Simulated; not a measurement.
A nudged elastic band was laid between two geometries of CH₅NZn (8 atoms, charge 0, multiplicity 1).

The calculation used an electronic-structure code, RKS BHLYP-D4/def2-SVP.

```yaml
movable_images: 5
climbing_image: yes
spring: 5.0 eV/Å²
optimiser: quadratic models (default)
start_path: through a guess of the saddle point
force_threshold: 0.03 eV/Å
iteration_limit: 60
end_points: relaxed
```

Image 0:

```xyz
8
Properties=species:S:1:pos:R:3
N -0.276 0.611 -1.058
C 0.301 0.347 0.256
Zn 0.129 -1.559 0.749
H -1.279 0.493 -1.046
H -0.116 1.569 -1.343
H -0.061 1.015 1.057
H 1.382 0.526 0.199
H 0.012 -3.059 1.130
```

Image 6:

```xyz
8
Properties=species:S:1:pos:R:3
N 0.019 0.780 -0.794
C -0.052 0.186 0.570
Zn 0.145 -1.617 1.013
H -0.867 0.884 -1.306
H 0.447 1.706 -0.799
H -0.615 0.878 1.196
H 0.611 0.212 -1.389
H 0.404 -3.086 1.451
```

Task: Which bonds break or form, and what moves?

Result: Bonds broken: C2–H7. Bonds formed: N1–H7.

Task: What energy profile does the band end with?

Result: It converged. The highest image is number 3 of 0 to 6, 346.4 kJ/mol above the first end and 87.1 kJ/mol above the last; the last end lies 259.3 kJ/mol above the first. The profile has 2 maxima (images 3, 5) with wells between them (image 4): this band takes more than one step, which may be the mechanism or a detour left from its start path. Neighbouring images differ by up to 3.1 eV, so the band resolves the path poorly. A vibrational analysis at the climbing image gives one clearly imaginary mode, 1512i cm⁻¹: a first-order saddle point. The orbitals stay closed-shell, which can raise the energy where a bond breaks towards radicals; this wasn't checked here.

```json
{"image": "0", "path coordinate (Å)": "0.00", "energy (kJ/mol)": "0.0", "C2–H7 (Å)": "1.10", "N1–H7 (Å)": "2.08"}
{"image": "1", "path coordinate (Å)": "0.77", "energy (kJ/mol)": "11.8", "C2–H7 (Å)": "1.10", "N1–H7 (Å)": "2.06"}
{"image": "2", "path coordinate (Å)": "1.54", "energy (kJ/mol)": "50.1", "C2–H7 (Å)": "1.10", "N1–H7 (Å)": "1.88"}
{"image": "3", "path coordinate (Å)": "2.31", "energy (kJ/mol)": "346.4", "C2–H7 (Å)": "1.44", "N1–H7 (Å)": "1.10"}
{"image": "4", "path coordinate (Å)": "3.56", "energy (kJ/mol)": "259.5", "C2–H7 (Å)": "2.13", "N1–H7 (Å)": "1.02"}
{"image": "5", "path coordinate (Å)": "4.80", "energy (kJ/mol)": "263.1", "C2–H7 (Å)": "2.18", "N1–H7 (Å)": "1.03"}
{"image": "6", "path coordinate (Å)": "6.05", "energy (kJ/mol)": "259.3", "C2–H7 (Å)": "2.07", "N1–H7 (Å)": "1.01"}
```

Task: What is the geometry of the highest image?

Result: 
```xyz
8
Properties=species:S:1:pos:R:3
N -0.053 0.820 -0.928
C 0.260 0.205 0.523
Zn -0.070 -1.612 0.942
H -0.695 0.325 -1.530
H -0.213 1.815 -0.922
H 0.070 0.999 1.243
H 0.977 0.507 -0.688
H -0.185 -3.115 1.304
```

The band took 33 iterations and of the order of 9 core-minutes.

Time of the run: 4.9 min on 2 threads of Intel(R) Xeon(R) Platinum 8488C (Sapphire Rapids), with other jobs on the host, peak memory 0.19 GiB.
